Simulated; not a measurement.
A nudged elastic band was laid between two geometries of H$_{4}$InNO (7 atoms, charge 0, multiplicity 1).

Level of theory: RKS PBE-D4/def2-SVP.

* movable images: 7
* climbing image: yes
* spring: 5.0 eV/Å²
* optimiser: quadratic models (default)
* start path: through a guess of the saddle point
* force threshold: 0.03 eV/Å
* iteration limit: 60
* end points: relaxed

Image 0:

```xyz
7
Properties=species:S:1:pos:R:3
N -0.907 0.791 -0.976
In 0.079 0.059 0.660
O 1.536 -1.174 -0.031
H -0.832 0.209 -1.818
H -1.886 1.072 -0.854
H -0.085 0.528 2.313
H 2.095 -1.485 0.706
```

Image 8:

```xyz
7
Properties=species:S:1:pos:R:3
N -0.770 0.705 -0.943
In 0.058 0.093 0.839
O 1.635 -1.166 0.621
H -0.692 0.046 -1.726
H -1.743 1.027 -0.896
H -0.268 0.662 2.427
H 1.781 -1.368 -0.323
```

Q: What changes between the two ends?

A: No bond is made or broken. The dihedral N1–In2–O3–H7 goes from 175 to -3°.

Q: What energy profile does the band end with?

A: The forces met the threshold. The highest image is number 4 of 0 to 8, 0.135 eV above the first end and 0.121 eV above the last; the last end lies 0.014 eV above the first. A vibrational analysis at the climbing image gives one clearly imaginary mode, 297i cm⁻¹: a first-order saddle point.

```
image  path coordinate (Å)  energy (eV)  dihedral N1–In2–O3–H7 (°)
    0                 0.00        0.000                        175
    1                 0.25        0.018                       -165
    2                 0.50        0.065                       -142
    3                 0.75        0.114                       -119
    4                 1.00        0.135                        -95
    5                 1.26        0.113                        -70
    6                 1.53        0.065                        -44
    7                 1.79        0.026                        -20
    8                 2.05        0.014                         -3
```

Q: What is the geometry of the highest image?

A: 
```xyz
7
Properties=species:S:1:pos:R:3
N -0.904 0.698 -0.925
In 0.137 0.135 0.741
O 1.855 -0.842 0.242
H -0.732 0.188 -1.797
H -1.899 0.933 -0.850
H -0.171 0.695 2.345
H 1.713 -1.807 0.245
```

Q: What are the harmonic wavenumbers there?

A: 297i, 133, 274, 303, 406, 429, 555, 589, 713, 746, 1459, 1757, 3463, 3576, 3718 cm⁻¹.

Run time: 120 s on 1 thread of Intel(R) Xeon(R) Processor @ 2.70GHz (shared host), peak memory 0.14 GiB.
